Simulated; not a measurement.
Reactions of `O=Cc1ccco1`.

Program: an electronic-structure code. Geometries: PBE0-D4/def2-TZVP. ΔE: electronic, gas phase. CCSD(T)/CBS adds triple-zeta CCSD(T) − MP2 to the extrapolated MP2 energy (def2 sets, frozen cores). This one scheme is used for every species, atoms too. Functionals use def2-TZVPP. B3LYP here is the variant with VWN-RPA as its local correlation; programs differ in this. Open shells (•) are unrestricted, without spin–orbit coupling. Spin–orbit coupling would lower the free atoms: a little for C, O. Bonds to Br are less sure, by a few kJ/mol each and by 10 to 20 or more in all where they break to atoms, as the def2 sets lack core-valence functions. Scalar relativity is left out up to krypton. One conformer a species, not always the lowest.

```
                                     reaction  CCSD(T)/CBS(def2) (eV)
`O=Cc1ccco1` + `O=CO` → `O=COC=O` + `c1ccoc1`                    0.38
     `O=Cc1ccco1` + HBr → `Brc1ccco1` + `C=O`                       ?
            `O=Cc1ccco1` → 5 C• + 4 H• + 2 O•                   54.37
      `O=Cc1ccco1` + NH₃ → `NC=O` + `c1ccoc1`                   -0.25
        `O=Cc1ccco1` + H₂ → `c1ccoc1` + `C=O`                   -0.07
```

Question: Fill in the missing values. (Estimate.)

Answer: Computed: `O=Cc1ccco1` + HBr → `Brc1ccco1` + `C=O`: +0.80 eV.

Largest T1 diagnostic: 0.017, for `O=COC=O`.

Wall times of runs on species here (2 to 11 atoms): PBE0-D4/def2-TZVPP single point (10 runs), 0.05 to 6 s each; PBE0-D4/def2-TZVP vibrational analysis (10 runs), 0.15 s to 4.6 min each. They ran on 2 to 4 threads of various AMD EPYC and Arm Neoverse processors (where recorded). Some hosts were shared with other jobs. The program was a development build.
